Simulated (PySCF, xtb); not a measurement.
B(CCH)(Cl)(F) (C2HBClF), SMILES FB(C#C)Cl. Atoms are numbered in the order given.

```xyz
6

B      0.3941     0.0510     0.0000
C     -0.1172    -1.3826     0.0000
C     -0.5441    -2.5344     0.0000
H     -0.9196    -3.5499     0.0000
Cl    -0.7272     1.4095     0.0000
F      1.6977     0.3151     0.0000
```

The structure is a stationary point at PBE-D3(BJ)/def2-SVP.

Calculation: PySCF with C-PCM-ωB97X/def2-SVP.

The values are the electrostatic part of the solvation free energy, E(continuum) − E(gas) at the gas-phase geometry, in a cavity of scaled van der Waals radii (PySCF's table); cavitation and dispersion terms are not included. In vacuum the orbital gap is 11.42 eV. The dipole moment in vacuum is 1.93 D.

Estimate the values in water (ε = 78.36), n-hexane (ε = 1.88), methanol (ε = 32.61). (An estimate is asked for; the answer gives what the named calculation found.)


```json
[
 {"solvent": "water", "ε": "78.36", "ΔG(elec) (kcal/mol)": "-2.9", "dipole (D)": "2.42", "gap (eV)": "11.46"},
 {"solvent": "n-hexane", "ε": "1.88", "ΔG(elec) (kcal/mol)": "-1.3", "dipole (D)": "2.14", "gap (eV)": "11.44"},
 {"solvent": "methanol", "ε": "32.61", "ΔG(elec) (kcal/mol)": "-2.8", "dipole (D)": "2.41", "gap (eV)": "11.46"}
]
```

For comparison, GFN2-xTB/ALPB(water) (xtb, at the GFN2-xTB geometry, all terms of that model) gives -2.1 kcal/mol.
